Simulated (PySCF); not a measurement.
Electronic absorption of Cu(THT)Br

Compound: Cu(THT)Br, C4H8BrCuS (singlet state).
Geometry (PBE0-D3(BJ)/def2-SVP, Å), atoms numbered from 1 in this order:
```xyz
15
C4H8BrCuS angstrom
Cu     1.226    1.081   -2.005
S      1.174    1.119    0.206
C      1.201   -0.708    0.517
C     -0.228   -1.101    0.880
C     -1.169   -0.168    0.129
C     -0.654    1.237    0.389
H      1.924   -0.908    1.319
H      1.549   -1.200   -0.401
H     -0.409   -2.160    0.639
H     -0.381   -0.981    1.965
H     -1.135   -0.376   -0.954
H     -2.213   -0.274    0.461
H     -1.024    1.989   -0.320
H     -0.869    1.575    1.414
Br     0.977    0.799   -4.194
```

Method: PySCF 2.14.0, density-fitted response routines, TDDFT CAM-B3LYP/def2-SVPD, vertical, gas phase, core orbitals frozen in the response. Relativistic effects, spin–orbit coupling among them, are left out although an element past zinc is present.

| state | E (eV) | λ (nm) | ν̃ (cm⁻¹) | f | \|μ\| (D) | main configurations (H = HOMO, L = LUMO) |
| --- | --- | --- | --- | --- | --- | --- |
| S1 | 5.08 | 244.0 | 40990 | 0.022 | 1.06 | H→L (32%), H→L+1 (24%), H→L+2 (12%) |
| S2 | 5.11 | 242.4 | 41250 | 0.011 | 0.75 | H-1→L+1 (25%), H→L+1 (15%), H-1→L (11%) |
| S3 | 5.18 | 239.2 | 41800 | 0.0099 | 0.71 | H→L (28%), H→L+1 (21%), H-1→L+1 (12%) |
| S4 | 5.39 | 230.2 | 43440 | 0.025 | 1.10 | H-1→L (36%), H-1→L+1 (20%), H-2→L (12%) |
| S5 | 5.45 | 227.3 | 43990 | 0.027 | 1.14 | H-2→L (39%), H-2→L+1 (24%) |
| S6 | 5.64 | 220.0 | 45450 | 0.0083 | 0.62 | H-2→L+1 (27%), H→L+2 (15%), H-2→L (9%) |
| S7 | 5.82 | 213.2 | 46910 | 0.0037 | 0.41 | H-1→L+2 (51%), H-1→L+3 (16%) |
| S8 | 5.93 | 209.2 | 47800 | 0.0008 | 0.18 | H-4→L+1 (25%), H-4→L+2 (18%), H-4→L (17%) |
| S9 | 5.93 | 209.1 | 47820 | 0.0006 | 0.17 | H-5→L+1 (31%), H-5→L+2 (18%), H-5→L (11%) |
| S10 | 5.97 | 207.8 | 48130 | 0.026 | 1.07 | H-2→L+2 (18%), H-4→L (18%), H-4→L+1 (12%) |
| S11 | 6.00 | 206.7 | 48380 | 0.0022 | 0.31 | H-5→L (24%), H-3→L (24%), H-5→L+1 (13%) |
| S12 | 6.09 | 203.6 | 49120 | 0.051 | 1.49 | H-4→L (23%), H→L+2 (17%), H-4→L+1 (10%) |
| S13 | 6.14 | 201.8 | 49560 | 0.030 | 1.14 | H-5→L (17%), H-3→L (13%), H-3→L+1 (10%) |
| S14 | 6.19 | 200.4 | 49910 | 0.048 | 1.44 | H-2→L+2 (30%), H-5→L (9%), H-3→L (9%) |
| S15 | 6.43 | 192.7 | 51890 | 0.110 | 2.13 | H-3→L+1 (23%), H→L+2 (12%) |

Triplets (Tamm–Dancoff): T1 4.77 eV, H→L+1 (20%), H-2→L+1 (12%), H→L+2 (11%); T2 4.87 eV, H-1→L+1 (24%), H-2→L (10%), H-1→L+2 (8%); T3 4.92 eV, H-2→L+1 (20%), H→L+1 (16%), H-2→L (11%); T4 4.97 eV, H→L (16%), H-1→L+1 (13%), H-3→L (12%).

The lowest singlet lies at 5.08 eV (244 nm, ultraviolet) and is weak; its leading configuration is HOMO→LUMO (32%). The strongest level in the table is S15 at 6.43 eV (193 nm, f = 0.110). It is the last of those listed, so stronger ones may follow. S8/S9 lie within about 0.01 eV of each other. Löwdin shares by element: HOMO bromine 78%, copper 19%; LUMO sulfur 40%, copper 20%, carbon 15% or more (atoms not listed hold the other 25%). The listed states span 1.35 eV, and the widest gap between neighbours is 0.25 eV (S14 to S15). The oscillator strengths of these states sum to 0.376; summed over the whole spectrum of an exact calculation they would give the number of electrons, 112 (Thomas–Reiche–Kuhn). Weighted by f, the mean energy of these states is 5.98 eV. All these states lie below the vertical ionisation energy of 8.70 eV (ΔSCF). The window holds the lowest 15 singlets.

On one thread, Arm Neoverse V2 (aarch64), no GPU, shared host with 32 logical CPUs at a one-minute load of 11, this took 7.7 min wall (grids of density and orbitals included) and 1.6 GiB of memory at its peak.
